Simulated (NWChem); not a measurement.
System: AlAsH₅F; SMILES of its parts [AsH3].[AlH2][F]

```xyz
8

Al    -0.6630     1.5010     0.0000
H     -1.4166     1.5276     1.4133
H     -1.4170     1.5286    -1.4132
F      0.9508     2.0360     0.0000
As     0.0588    -1.0755     0.0000
H      0.9423    -1.5772     1.1362
H      0.9355    -1.5805    -1.1401
H     -0.9228    -2.2431     0.0044
```
Atoms are numbered in this order, from 1.

All runs: NWChem. Medium grid unless said otherwise, to which SCAN and Minnesota functionals are sensitive. Geometry: optimised at PBE-D3(BJ)/def2-SVP.

Problem. Order these by “orbital gap (eV)”, lowest first: LC-BLYP (range parameter 0.33 per bohr)/def2-TZVP; B3LYP/def2-TZVP; MPW1K/def2-TZVP; PBE/def2-TZVP.

Solution. PBE/def2-TZVP (5.26), B3LYP/def2-TZVP (7.00), MPW1K/def2-TZVP (8.95), LC-BLYP (range parameter 0.33 per bohr)/def2-TZVP (11.53)
